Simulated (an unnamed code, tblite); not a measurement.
Spin states of Ni(bpy)Br2 (C₁₀H₈Br₂N₂Ni), formally d⁸, each relaxed with r2SCAN-D4/def2-SVP in the unnamed code. Electronic energies in the gas phase.

The xTB rows come from tblite. Single mean-field runs in def2-TZVP are fitted with def2-universal-jkfit.

Singlet geometry (C2v within 0.1 Å):

Cartesian coordinates in Å:
```
Ni -2.071 -0.047 0.859
N -1.181 -0.547 -0.766
C -1.737 -1.106 -1.860
C -0.999 -1.430 -2.995
C 0.374 -1.171 -3.018
C 0.956 -0.594 -1.894
C 0.158 -0.292 -0.784
C 0.655 0.312 0.446
C 1.990 0.664 0.671
C 2.353 1.235 1.887
C 1.358 1.436 2.847
C 0.048 1.065 2.562
N -0.313 0.512 1.386
H -2.814 -1.288 -1.789
H -1.510 -1.881 -3.848
H 0.980 -1.414 -3.895
H 2.025 -0.376 -1.872
H 2.738 0.489 -0.105
H 3.391 1.516 2.082
H 1.584 1.880 3.819
H -0.770 1.202 3.277
Br -3.066 0.591 2.837
Br -4.148 -0.754 0.153
```

Triplet geometry (C2 within 0.1 Å):

```xyz
23

Ni   -0.4337    0.7541   -2.1660
N     0.0991    1.4867   -0.4140
C     0.3550    2.7761   -0.1677
C     0.7457    3.2211    1.0934
C     0.8753    2.2848    2.1238
C     0.6138    0.9411    1.8608
C     0.2238    0.5654    0.5690
C    -0.0800   -0.8151    0.1493
C    -0.0415   -1.9338    0.9913
C    -0.3558   -3.1861    0.4660
C    -0.7045   -3.2935   -0.8839
C    -0.7230   -2.1383   -1.6624
N    -0.4145   -0.9397   -1.1557
H     0.2404    3.4587   -1.0157
H     0.9449    4.2820    1.2595
H     1.1819    2.5986    3.1251
H     0.7135    0.1939    2.6502
H     0.2285   -1.8278    2.0435
H    -0.3322   -4.0717    1.1065
H    -0.9605   -4.2564   -1.3310
H    -0.9925   -2.1561   -2.7232
Br   -2.6894    1.1950   -2.4829
Br    1.5059    0.8610   -3.4361
```

Run but left out: HF/def2-SVP, MP2/def2-SVP (singlet: restricted singlet, unstable towards broken spin symmetry); BHLYP-D4/def2-TZVP (singlet: restricted singlet, unstable in another Hartree–Fock run and untested here).

Only these spin states were relaxed.

Task: Estimate which spin state lies lowest at each of these levels, and by how much: GFN1-xTB; GFN2-xTB; PBE-D4/def2-TZVP; r2SCAN-D4/def2-TZVP; PBE0-D4/def2-TZVP.

Result: 
| level | triplet − singlet (kJ/mol) | lowest of these | remarks |
| --- | --- | --- | --- |
| GFN1-xTB | 72.6 | singlet | – |
| GFN2-xTB | 58.1 | singlet | – |
| PBE-D4/def2-TZVP | 24.8 | singlet | restricted SCF unstable in HF (singlet) |
| r2SCAN-D4/def2-TZVP | -29.9 | triplet | restricted SCF unstable in HF (singlet) |
| PBE0-D4/def2-TZVP | -53.1 | triplet | restricted SCF unstable in HF (singlet) |

Change of the triplet − singlet gap on mixing in exact exchange, in kJ/mol: PBE to PBE0 (25 % exact exchange) -77.9. The xTB methods have no term that favours high spin, so they put low spin too low.

```tsv
state	donor atoms	mean metal–ligand distance (Å)	range (Å)	Mulliken spin on the metal (PBE0)
singlet	4	2.112	1.92–2.30	0
triplet	4	2.146	1.97–2.32	1.67
```

⟨S²⟩ at PBE0-D4/def2-TZVP: singlet 0.00 (pure 0.00), triplet 2.01 (pure 2.00).

Wall times with 23 atoms in the input: PBE-D4/def2-TZVP single point in the unnamed code (2 runs), 6.5 to 11 s each on 8 threads; r2SCAN-D4/def2-TZVP single point in the unnamed code (2 runs), 11 to 21 s each on 8 threads; PBE0-D4/def2-TZVP single point in the unnamed code (2 runs), 20 to 61 s each on 8 threads; r2SCAN-D4/def2-SVP relaxation in the unnamed code (2 runs), 27 s to 3 min each on 8 threads. They ran on Intel Xeon 6975P-C. Each time covers all that its run computed. The hosts were shared with other jobs. The unnamed code was a development build.
